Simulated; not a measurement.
Naphthalocyanine complexes: gap (eV) at several levels, gas phase, relaxed structures. Core potentials for Mo in the def2 sets, no spin–orbit coupling. HOMO and LUMO are taken over both spins. Singlets are spin-restricted. Names give formal oxidation states. The structures are stationary points that may keep the symmetry of their start. Remarks come from the PBE and PBE0 runs and from stability tests at other levels; not every state was tested.

```tsv
species	state	geometry	PBE-D4/def2-SVP	PBE-D4/def2-TZVP	r2SCAN-D4/def2-TZVP	PBE0-D4/def2-SVP	PBE0-D4/def2-TZVP	remarks
MnCl naphthalocyanine (C48H24ClMnN8)	quintet	PBE-D4/def2-SVP	0.82	0.80	0.95	1.83	1.78	–
MoO naphthalocyanine (C48H24MoN8O)	singlet	r2SCAN-D4/def2-SVP	0.34	0.34	0.44	1.89	1.88	restricted SCF unstable in HF
```

(1) Estimate the rows for FeCl naphthalocyanine (C48H24ClFeN8) (sextet, PBE-D4/def2-SVP geometry).

(1) 
```tsv
species	state	geometry	PBE-D4/def2-SVP	PBE-D4/def2-TZVP	r2SCAN-D4/def2-TZVP	PBE0-D4/def2-SVP	PBE0-D4/def2-TZVP	remarks
FeCl naphthalocyanine (C48H24ClFeN8)	sextet	PBE-D4/def2-SVP	0.19	0.18	0.32	1.63	1.60	quartet lower at PBE, spin states tie at PBE0
```

Over the 3 species that have every level, the mean is 0.45 at PBE-D4/def2-SVP, 0.44 at PBE-D4/def2-TZVP, 0.57 at r2SCAN-D4/def2-TZVP, 1.78 at PBE0-D4/def2-SVP, 1.75 at PBE0-D4/def2-TZVP. Orbital gaps grow with the share of exact exchange and aren't one observable across functionals.

Run times: 35 timed runs behind this (inputs of 82 atoms) took 12 to 99 s of wall time each (median 32 s), on one NVIDIA H100 GPU, with 11 threads of AMD EPYC 7R13. Of these: PBE-D4/def2-SVP single point (3 runs), 12 to 16 s each; PBE-D4/def2-SVP relaxation (2 runs), 32 to 99 s each. This isn't a like-for-like benchmark. The hosts were shared with other jobs. The program was a development build.
